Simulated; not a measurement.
Problem. Species: Rn37+. Configuration: [Kr] 4d10 4f3. All-electron calculation, scalar-relativistic Kohn-Sham, PBEsol, spin-polarised, spherical densities, finite nucleus; open shells are filled with parallel spins first (spin-orbit coupling, left out, can overturn this in heavy ions); Fermi nuclear charge, rms radius 5.6915 fm. Program: a radial shooting solver on a logarithmic mesh with Libxc functionals. Some entries of the table are withheld. Estimate them.

orbital  occ.  eigenvalue (Ry)  <1/r> (bohr^-1)
1s down     1        -7348.926            109.2
1s up       1        -7348.925            109.2
2s up       1        -1426.725            25.69
2s down     1        -1426.710            25.69
2p up       3        -1226.859            22.18
2p down     3        -1226.846            22.18
3s up       1        -430.6805            9.552
3s down     1        -430.3386            9.559
3p up       3        -374.0071            8.548
3p down     3        -373.6541            8.554
3d up       5        -319.9777            7.983
3d down     5        -319.7056            7.989
4s up       1              (1)            4.381
4s down     1              (2)            4.375
4p up       3              (3)            3.976
4p down     3              (4)            3.970
4d up       5              (5)            3.678
4d down     5              (6)            3.671
4f up       3        -113.1954            3.419
4f down     0        -112.6786            3.414

Solution. 
(1) 4s up eigenvalue (Ry): -175.2156
(2) 4s down eigenvalue (Ry): -174.7469
(3) 4p up eigenvalue (Ry): -155.3509
(4) 4p down eigenvalue (Ry): -154.9121
(5) 4d up eigenvalue (Ry): -134.3466
(6) 4d down eigenvalue (Ry): -133.9078

The run behind this took 0.34 s on one thread (processor not recorded).
